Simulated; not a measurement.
Reactions of CH6BFSSi, SMILES `C[SiH](F)BS`.

Computed with an electronic-structure code on PBE0-D4/def2-TZVP structures; ΔE is electronic, products minus reactants. CBS: MP2 limit from def2 TZ/QZ plus the TZ coupled-cluster correction, frozen cores. This one scheme is used for every species. Functionals use def2-TZVPP. B3LYP here is the variant with VWN-RPA as its local correlation; programs differ in this. For Br outer-core shells are correlated without core-valence functions, which leaves a few kJ/mol of doubt a bond. Scalar relativity is left out up to krypton. Each species was taken in one conformer, which may not be the lowest. Close contacts that the SMILES don't draw, and that count in the energies: O···B 1.68 Å in `BCO`.

```json
{"reaction": "`C[SiH](F)BS` + `O[SiH2]F` → `F[SiH2]OBS` + `C[SiH2]F`", "CCSD/CBS(def2) (kJ/mol)": "-133", "B3LYP-D4 (kJ/mol)": "-137", "ωB97M-V (kJ/mol)": "-135", "ωB97X-V (kJ/mol)": "-132", "CCSD(T)/CBS(def2) (kJ/mol)": "-130"}
{"reaction": "`C[SiH](F)BS` + HBr → `C[SiH](F)Br` + `BS`", "CCSD/CBS(def2) (kJ/mol)": "-127", "B3LYP-D4 (kJ/mol)": "-120", "ωB97M-V (kJ/mol)": "-127", "ωB97X-V (kJ/mol)": "-123", "CCSD(T)/CBS(def2) (kJ/mol)": "-124"}
{"reaction": "`C[SiH](F)BS` + `OBS` → `OBBS` + `C[SiH](F)S`", "CCSD/CBS(def2) (kJ/mol)": "7", "B3LYP-D4 (kJ/mol)": "10", "ωB97M-V (kJ/mol)": "7", "ωB97X-V (kJ/mol)": "8", "CCSD(T)/CBS(def2) (kJ/mol)": "9"}
{"reaction": "`C[SiH](F)BS` + `N[SiH3]` → `C[SiH](F)N[SiH3]` + `BS`", "CCSD/CBS(def2) (kJ/mol)": "-103", "B3LYP-D4 (kJ/mol)": "-100", "ωB97M-V (kJ/mol)": "-104", "ωB97X-V (kJ/mol)": "-99", "CCSD(T)/CBS(def2) (kJ/mol)": "-101"}
{"reaction": "`C[SiH](F)BS` + PH₃ → `PBS` + `C[SiH2]F`", "CCSD/CBS(def2) (kJ/mol)": "-37", "B3LYP-D4 (kJ/mol)": "-35", "ωB97M-V (kJ/mol)": "-36", "ωB97X-V (kJ/mol)": "-36", "CCSD(T)/CBS(def2) (kJ/mol)": "-37"}
{"reaction": "`C[SiH](F)BS` + `NN[SiH3]` → `C[SiH](F)N[SiH3]` + `NBS`", "CCSD/CBS(def2) (kJ/mol)": "-399", "B3LYP-D4 (kJ/mol)": "-387", "ωB97M-V (kJ/mol)": "-395", "ωB97X-V (kJ/mol)": "-384", "CCSD(T)/CBS(def2) (kJ/mol)": "-396"}
{"reaction": "`C[SiH](F)BS` + `F[SiH2]OP` → `C[SiH](F)P` + `F[SiH2]OBS`", "CCSD/CBS(def2) (kJ/mol)": "-166", "B3LYP-D4 (kJ/mol)": "-167", "ωB97M-V (kJ/mol)": "-168", "ωB97X-V (kJ/mol)": "-165", "CCSD(T)/CBS(def2) (kJ/mol)": "-167"}
{"reaction": "`C[SiH](F)BS` + H₂ → `C[SiH2]F` + `BS`", "CCSD/CBS(def2) (kJ/mol)": "-43", "B3LYP-D4 (kJ/mol)": "-36", "ωB97M-V (kJ/mol)": "-41", "ωB97X-V (kJ/mol)": "-39", "CCSD(T)/CBS(def2) (kJ/mol)": "-36"}
{"reaction": "`C[SiH](F)BS` + CH₃SH → `CSBS` + `C[SiH2]F`", "CCSD/CBS(def2) (kJ/mol)": "-96", "B3LYP-D4 (kJ/mol)": "-97", "ωB97M-V (kJ/mol)": "-98", "ωB97X-V (kJ/mol)": "-96", "CCSD(T)/CBS(def2) (kJ/mol)": "-97"}
{"reaction": "`C[SiH](F)BS` + `BCO` → `BCBS` + `C[SiH](O)F`", "CCSD/CBS(def2) (kJ/mol)": "-259", "B3LYP-D4 (kJ/mol)": "-249", "ωB97M-V (kJ/mol)": "-250", "ωB97X-V (kJ/mol)": "-244", "CCSD(T)/CBS(def2) (kJ/mol)": "-253"}
```

Largest T1 diagnostic: 0.016, for `PBS`.

Wall-clock times of runs on species here (2 to 13 atoms): PBE0-D4/def2-TZVPP single point (24 runs), 0.05 to 9.6 s each on 2 to 4 threads; B3LYP-D4/def2-TZVPP single point (24 runs), 0.1 to 13 s each on 2 to 4 threads; B97M-V/def2-TZVPP single point (22 runs), 0.15 to 24 s each on 2 to 4 threads; wB97M-V/def2-TZVPP single point (24 runs), 0.15 to 32 s each on 2 to 4 threads; CCSD(T)/def2-TZVPP single point (24 runs), 0.1 s to 3.6 min each on 2 to 4 threads, plus one NVIDIA H100 GPU for one of the runs; PBE0-D4/def2-TZVP vibrational analysis (22 runs), 0.15 s to 5.5 min each on 2 to 4 threads. They ran on various AMD EPYC, Arm Neoverse and Intel Xeon processors (where recorded). Some hosts and some GPUs were shared with other jobs. The program was a development build.
